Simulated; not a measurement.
Species: Fe V. Configuration: [Ar] 3d4.

Method: non-relativistic Kohn-Sham, exchange-only r2SCAN, spin-polarised, spherical densities, point nucleus; open shells are filled with parallel spins first; meta-GGA in the generalised Kohn-Sham scheme; computed with a radial shooting solver on a logarithmic mesh with Libxc functionals.

Energy parts (eV):
part                  energy
total             -34248.186
kinetic            34248.186
electron-nucleus  -80230.524
Hartree            13172.865
exchange           -1438.713

Orbitals (lengths in bohr, moments of r in powers of bohr; r(90%) holds 90 % of the orbital's charge):
[
 {"orbital": "1s up", "occ.": "1", "eigenvalue (eV)": "-7017.311", "r(90%)": "0.105", "<r>": "0.05916", "<r^2>": "0.004694", "<r^4>": "0.00005635"},
 {"orbital": "1s down", "occ.": "1", "eigenvalue (eV)": "-7017.341", "r(90%)": "0.105", "<r>": "0.05916", "<r^2>": "0.004694", "<r^4>": "0.00005635"},
 {"orbital": "2s up", "occ.": "1", "eigenvalue (eV)": "-877.5210", "r(90%)": "0.418", "<r>": "0.2697", "<r^2>": "0.08588", "<r^4>": "0.01288"},
 {"orbital": "2s down", "occ.": "1", "eigenvalue (eV)": "-874.0967", "r(90%)": "0.416", "<r>": "0.2690", "<r^2>": "0.08535", "<r^4>": "0.01270"},
 {"orbital": "2p up", "occ.": "3", "eigenvalue (eV)": "-763.5121", "r(90%)": "0.388", "<r>": "0.2369", "<r^2>": "0.06894", "<r^4>": "0.009666"},
 {"orbital": "2p down", "occ.": "3", "eigenvalue (eV)": "-760.9511", "r(90%)": "0.386", "<r>": "0.2361", "<r^2>": "0.06841", "<r^4>": "0.009496"},
 {"orbital": "3s up", "occ.": "1", "eigenvalue (eV)": "-155.7865", "r(90%)": "1.19", "<r>": "0.8005", "<r^2>": "0.7357", "<r^4>": "0.8539"},
 {"orbital": "3s down", "occ.": "1", "eigenvalue (eV)": "-148.2679", "r(90%)": "1.20", "<r>": "0.8069", "<r^2>": "0.7480", "<r^4>": "0.8873"},
 {"orbital": "3p up", "occ.": "3", "eigenvalue (eV)": "-121.3030", "r(90%)": "1.26", "<r>": "0.8297", "<r^2>": "0.8035", "<r^4>": "1.079"},
 {"orbital": "3p down", "occ.": "3", "eigenvalue (eV)": "-113.7966", "r(90%)": "1.28", "<r>": "0.8383", "<r^2>": "0.8212", "<r^4>": "1.136"},
 {"orbital": "3d up", "occ.": "4", "eigenvalue (eV)": "-65.0729", "r(90%)": "1.49", "<r>": "0.9083", "<r^2>": "1.012", "<r^4>": "2.110"},
 {"orbital": "3d down", "occ.": "0", "eigenvalue (eV)": "-57.4470", "r(90%)": "1.53", "<r>": "0.9319", "<r^2>": "1.074", "<r^4>": "2.446"}
]

The highest occupied level is 3d up at -65.073 eV. For comparison, the ionisation energy in NIST's Atomic Spectra Database is 75.0 eV (semi-empirical). In exact Kohn-Sham theory the highest level is minus the ionisation energy, but local and semilocal functionals leave it too shallow, through self-interaction and a potential that decays too fast; potentials with the right tail come closer. The spin density at the nucleus is -0.834 e/bohr^3 (1s 0.021, 2s -2.847, 3s 1.992), a Fermi contact field of -43.7 T. The density falls to 0.001 e/bohr^3 at r = 2.48 bohr. The electron density at the nucleus is 1.191e+04 e/bohr^3. Spin moment in Bohr magnetons: 4.

Time and hardware: the run behind this took 0.13 s of wall time on one thread (processor not recorded).
